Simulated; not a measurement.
`F[CH2][ZnH]` + `FCB1N[SiH2]1` → `F[CH2][Zn][F]` + `CB1N[SiH2]1`  (redistribution)

Calculated with an electronic-structure code (gas phase, PBE0-D4/def2-TZVP geometries, no zero-point term in ΔE). CBS: MP2 limit from def2 TZ/QZ plus the TZ coupled-cluster correction, frozen cores. DFT in def2-TZVPP. Scalar relativity is left out up to krypton. Each species was taken in one conformer, which may not be the lowest.

`F[CH2][ZnH]`:

Cartesian coordinates in Å:
```
F 1.601 0.608 0.002
C 0.583 -0.341 0.179
Zn -1.149 0.476 -0.291
H 0.626 -0.676 1.221
H 0.830 -1.204 -0.448
H -2.491 1.137 -0.664
```

`FCB1N[SiH2]1`:

Z-matrix (Å, degrees):
```
C
B 1 1.561
F 1 1.387 2 113.5
H 1 1.098 2 110.3 3 121.1
H 1 1.098 2 110.3 3 -121.1
Si 2 1.925 1 162.5 3 -0.1
N 2 1.383 1 136.0 3 179.9
H 6 1.485 2 125.0 1 -88.6
H 6 1.485 2 125.0 1 88.7
H 7 1.009 2 138.1 1 -0.0
```

`F[CH2][Zn][F]`:

```xyz
6

F    -0.274   -0.798    1.523
C    -0.613   -0.284    0.276
Zn    0.951    0.506   -0.566
F     2.360    1.217   -1.323
H    -1.019   -1.100   -0.328
H    -1.404    0.458    0.418
```

`CB1N[SiH2]1`:

```xyz
10

C    -0.704    1.584   -0.166
B    -0.091    0.166   -0.024
N     1.123   -0.415    0.290
Si    0.047   -1.769   -0.010
H    -1.125    1.719   -1.167
H    -1.537    1.708    0.532
H     0.020    2.384    0.015
H     2.052   -0.110    0.539
H     0.417   -2.619   -1.174
H    -0.201   -2.647    1.165
```

```
       level  ΔE (kcal/mol)
      r2SCAN          -46.4
HF/CBS(def2)          -46.0
```

Q: What does CCSD(T)/CBS give? (An estimate is asked.)

A: The calculation gave: -48.2 kcal/mol. The listed levels differ from it by 1.8, 2.2 kcal/mol.

Largest T1 diagnostic among the species: 0.016.

In def2-TZVPP, CCSD(T) changes the Hartree–Fock value by −1.4 kcal/mol (the triples alone add −0.0 kcal/mol) and MP2 by −4.2 kcal/mol.

Wall times of runs on species here (6 to 10 atoms): PBE0-D4/def2-TZVPP single point (4 runs), 2.3 to 3 s each on 2 to 4 threads; PBE0-D4/def2-TZVP relaxation (4 runs), 21 to 32 s each on 2 to 4 threads; PBE0-D4/def2-TZVP vibrational analysis (3 runs), 54 s to 2 min each on 2 threads; CCSD(T)/def2-TZVPP single point (2 runs), 74 to 98 s each on 2 to 4 threads. They ran on various Arm Neoverse and Intel Xeon processors. The hosts were shared with other jobs. The program was a development build.
